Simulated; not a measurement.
`N[SiH2]C[SiH](N)Cl` → `[CH2]` (triplet) + `N[SiH2][SiH](N)Cl`  (formal loss of a carbene)

Computed with an electronic-structure code on PBE0-D4/def2-TZVP structures; ΔE is electronic, products minus reactants. CCSD(T)/CBS is the MP2 limit (def2-TZVPP, def2-QZVPP) plus CCSD(T) − MP2 in def2-TZVPP, frozen cores. This one scheme is used for every species. DFT in def2-TZVPP. B3LYP here is the variant with VWN-RPA as its local correlation; programs differ in this. Triplets are unrestricted, without spin–orbit coupling. One conformer a species, not always the lowest.

`N[SiH2]C[SiH](N)Cl`:

Z-matrix (Å, degrees):
```
Si
C 1 1.875
N 1 1.735 2 110.6
H 1 1.488 2 110.6 3 -116.5
H 1 1.490 2 108.1 3 124.9
Si 2 1.852 1 113.9 3 -26.4
H 2 1.094 1 108.6 3 -148.5
H 2 1.095 1 109.7 3 93.8
H 3 1.009 1 116.9 2 -147.6
H 3 1.011 1 117.3 2 78.9
N 6 1.699 2 109.4 1 69.2
Cl 6 2.096 2 105.8 1 -53.8
H 6 1.480 2 115.1 1 -168.4
H 11 1.007 6 120.9 2 168.4
H 11 1.011 6 116.9 2 -48.1
```

`[CH2]` (triplet):

Z-matrix (Å, degrees):
```
C
H 1 1.079
H 1 1.079 2 134.9
```

`N[SiH2][SiH](N)Cl`:

Z-matrix (Å, degrees):
```
Si
Si 1 2.336
N 1 1.727 2 104.0
H 1 1.488 2 112.2 3 -116.0
H 1 1.495 2 109.5 3 125.1
Cl 2 2.098 1 103.6 3 -56.7
N 2 1.704 1 109.2 3 65.1
H 2 1.483 1 117.8 3 -171.4
H 3 1.009 1 117.8 2 53.0
H 3 1.008 1 119.6 2 -167.9
H 7 1.008 2 121.2 1 174.1
H 7 1.008 2 119.3 1 -39.8
```

Question: Is it downhill or uphill in electronic energy at CCSD(T)/CBS, and by how much? (An estimate is asked.)

Answer: The calculation gave: Uphill: ΔE = +512.8 kJ/mol.

Question: What do these levels give: PBE-D4, r2SCAN-D4, B3LYP-D4, ωB97X-V, ωB97M-V, B2PLYP, PBE0, SCS-MP2/def2-TZVPP, HF/def2-QZVPP, HF/CBS(def2), MP2/CBS(def2), CCSD/CBS(def2)? (Estimate.)

Answer: the program gave: PBE-D4 506.1, r2SCAN-D4 488.7, B3LYP-D4 500.5, ωB97X-V 519.3, ωB97M-V 521.6, B2PLYP 497.7, PBE0 492.4, SCS-MP2/def2-TZVPP 517.2, HF/def2-QZVPP 355.9, HF/CBS(def2) 356.0, MP2/CBS(def2) 534.0, CCSD/CBS(def2) 500.2 kJ/mol.

Largest T1 diagnostic among the species: 0.011.

In def2-TZVPP, CCSD(T) changes the Hartree–Fock value by +145.9 kJ/mol (the triples alone add +12.6 kJ/mol) and MP2 changes it by +167.0 kJ/mol. The D4 term adds +18.8 kJ/mol with B3LYP and +10.2 kJ/mol with PBE0; it sums over pairs of atoms, weighted by their polarisabilities, and B3LYP, whose exchange is more repulsive, gets the larger term.

Wall-clock times of runs on species here (3 to 15 atoms): PBE-D4/def2-TZVPP single point (3 runs), 0.5 to 7.5 s each on 2 to 4 threads, plus one NVIDIA H100 GPU for one of the runs; wB97X-V/def2-TZVPP single point (3 runs), 0.96 to 9.5 s each on 2 to 4 threads, plus one NVIDIA H100 GPU for one of the runs; wB97M-V/def2-TZVPP single point (3 runs), 1.6 to 14 s each on 2 to 4 threads, plus one NVIDIA H100 GPU for one of the runs; PBE0-D4/def2-TZVP vibrational analysis (2 runs), 1.9 s to 2.7 min each on 2 to 4 threads. They ran on AMD EPYC 7R13 or Arm Neoverse V2. The hosts and some GPUs were shared with other jobs. The program was a development build.
